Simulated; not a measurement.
The multiplicity was assumed; other spin states weren't computed. The geometry has D3h symmetry (within 0.05 Å) and had no frequency check at the DFT level, so a distortion to lower symmetry isn't ruled out.

Species: Zn3O3 cluster started as a six-membered ring (charge 0, multiplicity 1), formula O3Zn3.

Question: How many basis functions does the program with frozen-core CCSD(T)/def2-SVP // PBE0-D3(BJ)/def2-SVP use, how many core orbitals are frozen, and how many electrons are correlated?

Answer: 135 basis functions and 18 frozen orbitals, which leaves 78 correlated electrons. Core time is of the order of minutes.
